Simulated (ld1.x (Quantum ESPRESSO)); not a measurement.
## Mo PAW: all-electron and pseudo phase curves

| Quantity | Value |
| --- | --- |
| Element | Mo |
| Generator | ld1.x (Quantum ESPRESSO) 7.5 |
| Type | PAW |
| Functional | LDA (PZ) |
| Relativity | scalar-relativistic |
| Frozen core | [Ar] 3d10 4s2 |
| Valence charge | 12 |
| Reference configuration | 4p6 4d5.5 5s0.5 5p0 |
| Partial waves | 5s (bound): rcut 3.00, rcutus 3.45 bohr; 5s channel at 0.55 Ry: rcut 3.00, rcutus 3.45 bohr; 4p (bound): rcut 1.70, rcutus 2.00 bohr; 5p (bound, empty): rcut 1.70, rcutus 2.00 bohr; 4d (bound): rcut 1.75, rcutus 2.40 bohr; 4d channel at 3.8 Ry: rcut 1.75, rcutus 2.40 bohr |
| Local potential | all-electron potential smoothed inside 1.80 bohr (lloc = -1) |
| Core correction | Bessel-smoothed model core inside 1.75 bohr |
| Augmentation charge | BESSEL, radius 1.90 bohr |

The phase is arctan(r·u′/u) with u = r·R(r), unwrapped; energies in Ry, scanned from -5 to 5 Ry. A pole is an energy at which the radial function vanishes at the test radius. The pseudo phase is shifted by a multiple of π to meet the all-electron one at the reference energy, and phase errors are pseudo minus all-electron; the curves can meet again beyond the range given. Levels narrower than the energy grid can be missing from the lists of poles. Where the grid stepped over a known ghost or core level, its pole and its step of π were put in at the level’s energy.

```
channel  radius (bohr)  reference energy (Ry)  poles, all-electron      poles, pseudo  unbroken range about the reference energy with phases within 0.05 rad  phase error 1 Ry above the reference energy (rad)
      s           3.74                  -0.29    -4.65, 0.41, 4.42         0.41, 3.86                                                            -4.7 to 2.0                                             -0.000
      p           3.74                  -0.07          -2.74, 1.09  -2.74, 1.07, 4.63                                                            -1.8 to 2.1                                             -0.005
      d           3.74                  -0.23          -0.12, 2.48        -0.12, 2.47                                                        the whole range                                             -0.012
```

Note: ghost state, extra bound levels that the all-electron valence spectrum of the same l lacks: s at -127.4 eV (p not tested). A true bound ghost makes a file unfit for plane-wave use. Its overlap operator is not positive definite in a basis up to 400 Ry (lowest eigenvalue p -1.29), so the file is unfit for use: the generalised eigenproblem breaks down once the basis is large enough, and its test numbers describe a broken file.

Phases in the d channel:

| E (Ry) | all-electron | pseudo |
| --- | --- | --- |
| -5.00 | 1.452 | 1.452 |
| -4.48 | 1.445 | 1.445 |
| -3.96 | 1.437 | 1.437 |
| -3.44 | 1.427 | 1.427 |
| -2.92 | 1.415 | 1.415 |
| -2.40 | 1.399 | 1.399 |
| -1.88 | 1.376 | 1.376 |
| -1.36 | 1.341 | 1.341 |
| -0.84 | 1.267 | 1.266 |
| -0.32 | 0.345 | 0.344 |
| 0.20 | -1.837 | -1.838 |
| 0.72 | -2.293 | -2.302 |
| 1.24 | -4.071 | -4.085 |
| 1.76 | -4.547 | -4.550 |
| 2.28 | -4.680 | -4.681 |
| 2.80 | -4.759 | -4.760 |
| 3.32 | -4.840 | -4.840 |
| 3.84 | -4.989 | -4.989 |
| 4.36 | -5.832 | -5.845 |
| 4.88 | -7.487 | -7.497 |

Timing: the calculation behind this took 2.9 s of wall time on one thread (processor not recorded).
